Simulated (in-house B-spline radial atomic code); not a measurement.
The outermost shell (largest non-relativistic mean radius) with and without relativity; Dirac values are averaged over j. Computed with an all-electron radial atomic-structure program (B-spline basis): non-relativistic Hartree-Fock and Dirac-Hartree-Fock, averages of the configuration (point nuclei without relativity, finite nuclei with it).

```tsv
ion	configuration	outermost shell	radius non-relativistic (bohr)	radius Dirac (bohr)	radius change (%)	level non-relativistic (eV)	level Dirac (eV)	spin-orbit splitting (eV)
Si5+	[He] 2s2 2p5	2s	0.54688	0.54508	-0.32909	-255.825	-256.7	-
P5+	[He] 2s2 2p6	2s	0.51344	0.51148	-0.38198	-278.973	-280.1	-
Tc5+	[Kr] 4d2	4d	1.3702	1.3794	0.67628	-72.358	-71.622	0.38969
I5+	[Kr] 4d10 5s2	5s	1.8362	1.7746	-3.3536	-69.993	-72.515	-
Pb5+	[Xe] 4f14 5d9	?	?	?	?	?	?	?
Np5+	[Rn] 5f2	?	?	?	?	?	?	?
Bk5+	[Rn] 5f6	6p	1.6177	1.5267	-5.6226	-81.872	-87.102	16.124
Md5+	[Rn] 5f10	6p	1.5368	1.4331	-6.7534	-86.231	-93.398	20.683
```

Fill in the row of Pb5+.

outermost shell: 5d; radius non-relativistic (bohr): 1.2094; radius Dirac (bohr): 1.2197; radius change (%): 0.85753; level non-relativistic (eV): -88.409; level Dirac (eV): -86.417; spin-orbit splitting (eV): 2.9744.

Fill in the row of Np5+.

outermost shell: 6p; radius non-relativistic (bohr): 1.718; radius Dirac (bohr): 1.6417; radius change (%): -4.4399; level non-relativistic (eV): -76.892; level Dirac (eV): -80.313; spin-orbit splitting (eV): 12.299.

Which member changes most?

Mendelevium (Md5+): its 6p shell contracts by 6.8 %.

Timing: 16 timed runs behind this took 0.02 to 3.1 s of wall time each (median 0.41 s), on one thread (processor not recorded).
